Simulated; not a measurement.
# Molecular dynamics of BClFH2N

The input (input.yaml):

```yaml
crystal:
  periodic: [false, false, false]
  atoms:
    - { symbol: B, position_ang: [0.080245, -0.064307, -0.064961] }
    - { symbol: F, position_ang: [-0.023126, -0.573018, 1.141615] }
    - { symbol: "N", position_ang: [1.269549, -0.004141, -0.738249] }
    - { symbol: H, position_ang: [2.108117, -0.377611, -0.360862] }
    - { symbol: H, position_ang: [1.339274, 0.411963, -1.641646] }
    - { symbol: Cl, position_ang: [-1.430465, 0.601755, -0.791562] }
basis:
  gaussian: { orbitals: def2-SVP }
hamiltonian:
  xc: { name: BHLYP }
  dispersion: d4
md:
  timestep: 2.5
  n_steps: 40
  ensemble: nve_milne
  temperature: 500.0
  initial_velocities: maxwell_boltzmann
  seed: 903172
```

Command:

```bash
$ dft run input.yaml --threads 1 --pin off --max-ram 2048MiB --backend cpu --events-out ev --progress --plain --runs-dir out
```

It goes on from the last frame of an earlier run, with new velocities.

Output, in part (step lines, the closing report, with atoms numbered from 0):

```
md step     0: t =     0.00 fs  T =   500.0 K  F+E_penalty+E_count = -17432.91230503 eV  E_kin = 0.258520 eV  conserved = -17432.65378503 eV  (26 SCF iters)
[... lines left out ...]
Total energy: -17403.72435879 eV, -639.5750735174 hartree
Atom 0 at    -1.610867     4.152416    -1.811655 Å, force    -3.367486     2.246843     1.359692 eV/Å
Atom 1 at     0.053602     0.558519    -0.259916 Å, force    14.033040    -3.294125     7.197296 eV/Å
Atom 2 at    -3.215495     5.183942    -1.148628 Å, force     3.396901    -2.230947    -1.377011 eV/Å
Atom 3 at    48.898325   -94.997526    28.431693 Å, force    -0.000730     0.001231    -0.000149 eV/Å
Atom 4 at    23.730362   -52.106239    23.426593 Å, force     0.000721    -0.001236     0.000143 eV/Å
Atom 5 at    -1.150903     0.843379    -0.877172 Å, force   -14.062446     3.278233    -7.179971 eV/Å
Dipole moment:     0.114130    -0.181418    -0.078287 e Å
```

The steps, from the saved trajectory:

| time (fs) | T (K) | potential energy less start (eV) | conserved less start (meV/atom) |
| --- | --- | --- | --- |
| 0 | 500 | 0.000 | 0.00 |
| 2.5 | 433 | 0.040 | 0.84 |
| 5 | 323 | 0.110 | 3.20 |
| 7.5 | 309 | 0.147 | 7.96 |
| 10 | 269 | 0.619 | 83.32 |
| 12.5 | 6082 | 3.732 | 1102.95 |
| 15 | 31944 | 6.019 | 3712.74 |
| 17.5 | 1573 | 5.522 | 1012.75 |
| 20 | 2439 | 7.832 | 1472.40 |
| 22.5 | 4567 | 8.217 | 1719.94 |
| 25 | 7072 | 8.150 | 1924.78 |
| 27.5 | 477 | 10.079 | 1677.86 |
| 30 | 3728 | 8.622 | 1715.22 |
| 32.5 | 27776 | 12.759 | 4476.95 |
| 35 | 773904 | 11.053 | 68489.00 |
| 37.5 | 68880 | 14.569 | 8320.71 |
| 40 | 474739 | 13.887 | 43181.25 |
| 42.5 | 519581 | 16.659 | 47507.49 |
| 45 | 53943 | 17.175 | 7467.88 |
| 47.5 | 467350 | 16.828 | 43034.66 |
| 50 | 513044 | 17.822 | 47137.98 |
| 52.5 | 51214 | 18.114 | 7389.20 |
| 55 | 486738 | 33.187 | 47431.98 |
| 57.5 | 1027206 | 22.150 | 92166.43 |
| 60 | 93121 | 21.405 | 11549.03 |
| 62.5 | 800386 | 24.075 | 72941.34 |
| 65 | 847890 | 24.640 | 77129.14 |
| 67.5 | 96035 | 23.967 | 12227.10 |
| 70 | 790717 | 24.364 | 72156.20 |
| 72.5 | 846124 | 26.666 | 77314.61 |
| 75 | 93445 | 27.129 | 12530.82 |
| 77.5 | 784322 | 27.507 | 72129.01 |
| 80 | 836736 | 28.357 | 76787.44 |
| 82.5 | 95654 | 27.580 | 12796.36 |
| 85 | 786528 | 26.341 | 72124.85 |
| 87.5 | 837367 | 25.409 | 76350.39 |
| 90 | 104524 | 23.896 | 12946.78 |
| 92.5 | 782731 | 30.780 | 72537.49 |
| 95 | 892995 | 26.253 | 81284.83 |
| 97.5 | 93862 | 27.286 | 12593.04 |
| 100 | 794593 | 29.188 | 73294.39 |

All steps were run. The conserved energy changed by up to 92000 meV per atom, so the integration failed: the time step of 2.5 fs is too long for the fastest motions that this run met, and the later frames carry no physical meaning.

Parted: B1–F2 1.31 → 4.25 Å, B1–N3 1.37 → 2.02 Å, B1–Cl6 1.80 → 3.47 Å, N3–H4 0.99 → 116.74 Å, N3–H5 1.00 → 67.91 Å. Joined: F2–Cl6 2.66 → 1.38 Å. It ends as B + ClF + H + H + N. Pairs count as bonded within 1.25 times the sum of covalent radii (0.12 Å more for H–H).

Last frame:

```xyz
6
Properties=species:S:1:pos:R:3
B -1.611 4.152 -1.812
F 0.054 0.558 -0.260
N -3.216 5.184 -1.149
H 48.898 -94.998 28.432
H 23.730 -52.106 23.427
Cl -1.151 0.843 -0.877
```

Run time: 100 s on 1 thread of Intel(R) Xeon(R) CPU @ 2.60GHz (Ice Lake), on a shared host, peak memory 0.15 GiB.
